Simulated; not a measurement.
O II, configuration [He] 2s2 2p3.

All-electron calculation, Dirac Kohn-Sham, PBE, spin-unpolarised, spherical densities, point nucleus; open shells fill j = l - 1/2 first. Program: a radial shooting solver on a logarithmic mesh with Libxc functionals.

Energy parts (eV):
| part | energy |
|---|---|
| total | -2024.517 |
| kinetic | 2022.722 |
| electron-nucleus | -4699.168 |
| Hartree | 865.074 |
| exchange-correlation | -213.145 |

Orbitals (lengths in bohr, moments of r in powers of bohr):
orbital,occ.,eigenvalue (eV),<1/r>
1s1/2,2,-533.5229,7.637
2s1/2,2,-39.6550,1.341
2p1/2,2,-24.4703,1.211
2p3/2,1,-24.4262,1.209

The highest occupied level is 2p3/2 at -24.426 eV. Summed over all electrons, <r^2> = 7.652 bohr^2, which gives a Langevin (diamagnetic) susceptibility term of -6.06 x 10^-6 cm^3/mol.

Run time: the run behind this took 0.04 s (wall time) on one thread (processor not recorded).
